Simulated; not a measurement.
Computed with an electronic-structure code on PBE0-D4/def2-TZVP structures; ΔE is electronic, products minus reactants. CCSD(T)/CBS adds triple-zeta CCSD(T) − MP2 to the extrapolated MP2 energy (def2 sets, frozen cores). This one scheme is used for every species. Functionals use def2-TZVPP. One conformer a species, not always the lowest.

`CC[SiH](F)F` + HCl → `CCCl` + `F[SiH2]F`  (substitution at a C–Si bond)

`CC[SiH](F)F`:

Z-matrix (Å, degrees):
```
C
C 1 1.529
H 1 1.092 2 111.3
H 1 1.092 2 111.2 3 120.0
H 1 1.092 2 111.3 3 -119.9
Si 2 1.846 1 114.1 3 60.0
H 2 1.096 1 110.7 3 -61.5
H 2 1.096 1 110.7 3 -178.5
F 6 1.592 2 109.9 1 58.2
F 6 1.592 2 109.9 1 -58.6
H 6 1.478 2 114.9 1 179.8
```

HCl:

Z-matrix (Å, degrees):
```
Cl
H 1 1.279
```

`CCCl`:

Cartesian coordinates in Å:
```
C -0.396 -0.558 -0.410
C 0.311 0.417 0.495
Cl 1.094 1.726 -0.438
H -0.863 -1.343 0.191
H 0.303 -1.025 -1.105
H -1.175 -0.059 -0.989
H 1.103 -0.063 1.070
H -0.376 0.904 1.186
```

`F[SiH2]F`:

Z-matrix (Å, degrees):
```
Si
F 1 1.586
F 1 1.586 2 108.0
H 1 1.474 2 108.5 3 117.4
H 1 1.474 2 108.5 3 -117.4
```

```json
{"species": "`CC[SiH](F)F`", "r2SCAN0-D4 energy (Eh)": "-569.09183"}
{"species": "HCl", "r2SCAN0-D4 energy (Eh)": "-460.78281"}
{"species": "`CCCl`", "r2SCAN0-D4 energy (Eh)": "-539.37902"}
{"species": "`F[SiH2]F`", "r2SCAN0-D4 energy (Eh)": "-490.47093"}
```

(1) Work out ΔE.

(2) What do rigid-rotor, harmonic-oscillator terms from PBE0-D4/def2-TZVP frequencies (298.15 K, 1 bar) make of the CCSD(T)/CBS value? (Estimate.)

Largest T1 diagnostic among the species: 0.012.

Results:

(1) ΔE = (-539.37902) + (-490.47093) − (-569.09183) − (-460.78281) = 0.02469 Eh = +64.8 kJ/mol. CCSD(T)/CBS gives +61.5 kJ/mol.

(2) The calculation gave: ΔZPE = +6.1 kJ/mol, ΔH = +64.0 kJ/mol, ΔS = 11 J/(mol·K), ΔG = +60.7 kJ/mol.

The D4 term adds +5.5 kJ/mol with B3LYP and +3.2 kJ/mol with PBE0; it sums over pairs of atoms, weighted by their polarisabilities, and B3LYP, whose exchange is more repulsive, gets the larger term. In def2-TZVPP, CCSD(T) changes the Hartree–Fock value by +12.8 kJ/mol (the triples alone add −0.1 kJ/mol) and MP2 changes it by +12.3 kJ/mol.

B3LYP here is the variant with VWN-RPA as its local correlation; programs differ in this.

Wall times of runs on species here (2 to 11 atoms): PBE0-D4/def2-TZVPP single point (4 runs), 0.2 to 2.9 s each; r2SCAN0-D4/def2-TZVPP single point (4 runs), 0.55 to 5.5 s each; PBE0-D4/def2-TZVP relaxation (4 runs), 0.65 to 19 s each; CCSD(T)/def2-TZVPP single point (4 runs), 0.25 s to 3.4 min each; PBE0-D4/def2-TZVP vibrational analysis (4 runs), 1.5 s to 2.6 min each. They ran on 2 to 4 threads of Arm Neoverse V1 or Arm Neoverse V2 (where recorded). Some hosts were shared with other jobs. The program was a development build.
